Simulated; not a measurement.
Ionisation ladder of lanthanum, from La22+ to La43+. Each ion is in the ground configuration listed by NIST, and IE = E(next ion) - E(this ion). Calculated with a radial shooting solver on a logarithmic mesh with Libxc functionals: Dirac Kohn-Sham, PBE, spin-unpolarised, spherical densities, finite nucleus; open shells fill j = l - 1/2 first; Fermi nuclear charge, rms radius 4.855 fm.

| species | configuration | E (hartree) | IE, Delta-SCF (eV) | -e(HOMO) (eV) | HOMO | <r> HOMO (bohr) | IE, NIST (eV) | kind | error (eV) |
|---|---|---|---|---|---|---|---|---|---|
| La22+ | [Ar] 3d10 4s2 4p5 | -8286.4466 | 734.30 | 716.18 | 4p3/2 | 0.626 | 731 | theory | +3.3 |
| La23+ | [Ar] 3d10 4s2 4p4 | -8259.4617 | 770.75 | 752.47 | 4p3/2 | 0.620 | 770 | theory | +0.7 |
| La24+ | [Ar] 3d10 4s2 4p3 | -8231.1373 | 807.50 | 789.08 | 4p3/2 | 0.614 | 806 | theory | +1.5 |
| La25+ | [Ar] 3d10 4s2 4p2 | -8201.4623 | 869.03 | 849.93 | 4p1/2 | 0.592 | 865 | theory | +4.0 |
| La26+ | [Ar] 3d10 4s2 4p1 | -8169.5259 | 907.39 | 888.17 | 4p1/2 | 0.587 | 906 | theory | +1.4 |
| La27+ | [Ar] 3d10 4s2 | -8136.1800 | 1004.0 | 984.52 | 4s1/2 | 0.579 | 995 | theory | +9.0 |
| La28+ | [Ar] 3d10 4s1 | -8099.2855 | 1043.2 | 1023.5 | 4s1/2 | 0.575 | 1039.1 | semi-emp. | +4.1 |
| La29+ | [Ar] 3d10 | -8060.9477 | 1800.2 | 1756.4 | 3d5/2 | 0.253 | 1800 | theory | +0.2 |
| La30+ | [Ar] 3d9 | -7994.7912 | 1888.8 | 1844.3 | 3d5/2 | 0.250 | 1884 | theory | +4.8 |
| La31+ | [Ar] 3d8 | -7925.3789 | 1978.9 | 1933.6 | 3d5/2 | 0.247 | 1974 | theory | +4.9 |
| La32+ | [Ar] 3d7 | -7852.6548 | 2070.5 | 2024.5 | 3d5/2 | 0.244 | 2069 | theory | +1.5 |
| La33+ | [Ar] 3d6 | -7776.5640 | 2163.6 | 2116.8 | 3d5/2 | 0.242 | 2162 | theory | +1.6 |
| La34+ | [Ar] 3d5 | -7697.0521 | 2258.2 | 2210.7 | 3d5/2 | 0.239 | 2259 | theory | -0.8 |
| La35+ | [Ar] 3d4 | -7614.0658 | 2376.4 | 2327.6 | 3d3/2 | 0.234 | 2377 | theory | -0.6 |
| La36+ | [Ar] 3d3 | -7526.7356 | 2474.9 | 2425.4 | 3d3/2 | 0.231 | 2473 | theory | +1.9 |
| La37+ | [Ar] 3d2 | -7435.7845 | 2574.8 | 2524.6 | 3d3/2 | 0.229 | 2577 | theory | -2.2 |
| La38+ | [Ar] 3d1 | -7341.1611 | 2676.1 | 2625.3 | 3d3/2 | 0.226 | 2674 | theory | +2.1 |
| La39+ | [Ar] | -7242.8155 | 2954.8 | 2910.2 | 3p3/2 | 0.258 | 2950 | theory | +4.8 |
| La40+ | [Ne] 3s2 3p5 | -7134.2275 | 3044.5 | 2999.6 | 3p3/2 | 0.256 | 3036 | theory | +8.5 |
| La41+ | [Ne] 3s2 3p4 | -7022.3451 | 3134.7 | 3089.5 | 3p3/2 | 0.255 | 3133 | theory | +1.7 |
| La42+ | [Ne] 3s2 3p3 | -6907.1488 | 3225.2 | 3179.9 | 3p3/2 | 0.253 | 3222 | theory | +3.2 |
| La43+ | [Ne] 3s2 3p2 | -6788.6231 | 3426.2 | 3379.0 | 3p1/2 | 0.243 | 3416 | theory | +10.2 |

Reference values: NIST Atomic Spectra Database (exp. = measured, semi-emp. = semi-empirical, theory = theoretical value adopted there). The ionisation energy per charge of the ion left behind rises most, in proportion, at La29+ ([Ar] 3d10), from 35.973 to 60.007 eV. Spin polarisation and multiplet splitting are left out, so open shells lie too high by an amount that depends on their filling.

Beside tabulated values, note that spin-unpolarised runs miss the spin-polarisation part of the exchange energy of open shells.

Run times: 23 timed runs behind this took 0.05 to 0.11 s of wall time each (median 0.07 s), on one thread (processor not recorded).
